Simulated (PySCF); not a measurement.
## Two-dimensional NMR puzzle

Compound of formula C5H7BrO. Correlations simulated from computed shifts and couplings:

HSQC (one-bond C–H):
```tsv
δH	δC	$^{1}J$(C,H) (Hz)
6.74	159.0	160
2.17	25.9	136
2.16	21.1	137
```

COSY cross peaks (|J| ≥ 2 Hz):
```tsv
δH	δH	abs. J (Hz)	bonds
6.74	2.16	8.4	3
2.17	2.16	2.4	5
```

HMBC (two and three bonds, |J| ≥ 2.5 Hz):
```tsv
δH	δC [abs. J in Hz]
6.74	181.8 [18.5], 25.9 [6.9], 21.1 [3.8]
2.17	181.8 [7.1], 159.0 [6.8], 139.6 [6.2]
2.16	159.0 [7.4], 139.6 [6.4]
```

Carbons without hydrogens: δ 181.8, 139.6.

[PySCF: shieldings: GIAO PBE0/pcSseg-1; J couplings at B3LYP/pcJ-1 (pcSseg-1 on Br) (without the spin–dipole term); structure optimised with PBE0-D3(BJ)/def2-SVP; a single conformation; in vacuum; non-relativistic Hamiltonian; one averaged value for each set of equivalent atoms]

Referencing at the same level of theory: $^{1}$H (σ = 31.27 ppm) and $^{13}$C (σ = 184.41 ppm) against TMS.

Exchangeable hydrogens are left out of these lists, and C,H couplings along chains are those of one rotamer, so weak HMBC peaks may be missing or extra.

Q: Assemble the structure.

A: SMILES C/C=C(/C)C(=O)Br.

Numbering as in the mapped SMILES `[CH3:1]/[CH:2]=[C:3](/[CH3:4])[C:5](=[O:6])[Br:7]` (H(Xn): hydrogen on atom n).

1. δC 181.8 is C5, a carbonyl carbon.
2. δC 159.0 is C2, a β carbon of a C=C–C=O unit (δH 6.74).
3. δC 139.6 is C3, an α carbon of a C=C–C=O unit.
4. δC 25.9 is C4, an allylic methyl carbon (δH 2.17).
5. δC 21.1 is C1, an allylic methyl carbon (δH 2.16).
6. HMBC from δH 6.74 reaches the proton-free carbon C5.
7. HMBC from δH 2.17 reaches the proton-free carbons C5, C3.
8. HMBC from δH 2.16 reaches the proton-free carbon C3.
9. COSY links 6.74–2.16, 2.17–2.16.

The data come from this structure; uniqueness wasn't tested.

Spin–orbit coupling is missing: it shields a carbon bonded to bromine, so the measured shift of such a carbon is lower than the computed one. Unscaled 3J(H,H) at this level run about 10 % above measured values. Shifts are as computed. Against solution values, carbons near 30 ppm lie about +2 ppm off and those near 130 ppm about +5 ppm; carbons on Br a further +13 ppm (rms about the fit 1.9 ppm; single classes can miss by 10 ppm). Of 1328 compounds with measured shifts, 309 miss one by over three times the rms of a fit or turn the order of signals round; such compounds aren't used in these exercises. Signals without a measured value on file couldn't be tested in this way; 1H shifts scatter by 0.2 ppm about their fit, and single ones miss by 0.5 ppm.

Run times: of two timed runs behind this (inputs of 14 atoms), the shorter took 23 s of wall time and the longer 63 s, on one thread of Arm Neoverse V1. Of these: PBE0/pcSseg-1 NMR shielding, 23 s. The hosts were shared, so the times are rough.
